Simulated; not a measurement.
Start from `[CH3][Al]([AlH2])[SiH3]` and change one atom or group to get `[CH3][Al]([OH])[AlH2]`.

PBE0-D4/def2-TZVP geometries, multiplicity 1. Each molecule was computed in one conformer, which needn't be the lowest.

| property | `[CH3][Al]([AlH2])[SiH3]` |
| --- | --- |
| size of the dipole moment (B3LYP/def2-TZVPP) / D | 1.37 |
| HOMO energy (ωB97M-V/def2-TZVPP) / eV | -8.38 |
| HOMO–LUMO gap (ωB97M-V/def2-TZVPP) / eV | 7.87 |
| LUMO energy (ωB97M-V/def2-TZVPP) / eV | -0.52 |
| LUMO energy (PBE0/def2-TZVPP) / eV | -2.11 |
| HOMO energy (PBE0/def2-TZVPP) / eV | -6.54 |

(1) Give the same properties after the change, and the shifts. (An estimate is asked.)

## Answers

(1) Computed: 
```json
{"property": "size of the dipole moment (B3LYP/def2-TZVPP) / D", "`[CH3][Al]([OH])[AlH2]`": "0.31", "shift": "-1.06"}
{"property": "HOMO energy (ωB97M-V/def2-TZVPP) / eV", "`[CH3][Al]([OH])[AlH2]`": "-8.59", "shift": "-0.21"}
{"property": "HOMO–LUMO gap (ωB97M-V/def2-TZVPP) / eV", "`[CH3][Al]([OH])[AlH2]`": "8.08", "shift": "0.21"}
{"property": "LUMO energy (ωB97M-V/def2-TZVPP) / eV", "`[CH3][Al]([OH])[AlH2]`": "-0.51", "shift": "0.01"}
{"property": "LUMO energy (PBE0/def2-TZVPP) / eV", "`[CH3][Al]([OH])[AlH2]`": "-2.12", "shift": "-0.01"}
{"property": "HOMO energy (PBE0/def2-TZVPP) / eV", "`[CH3][Al]([OH])[AlH2]`": "-6.66", "shift": "-0.12"}
```

Dipoles are sizes alone; their direction can turn.

B3LYP here is the variant with VWN-RPA as its local correlation; programs differ in this.

Wall-clock times of runs on species here (10 to 12 atoms): PBE0-D4/def2-TZVPP single point (2 runs), 3.4 to 3.9 s each on 2 to 4 threads; B97M-V/def2-TZVPP single point, 13 s on 2 threads; PBE0-D4/def2-TZVP vibrational analysis, 2.6 min on 2 threads; PBE0-D4/def2-TZVP relaxation (2 runs), 2 to 3.6 min each on 2 to 4 threads. The processor was Arm Neoverse V1. The hosts were shared, so the times are rough. The program was a development build.
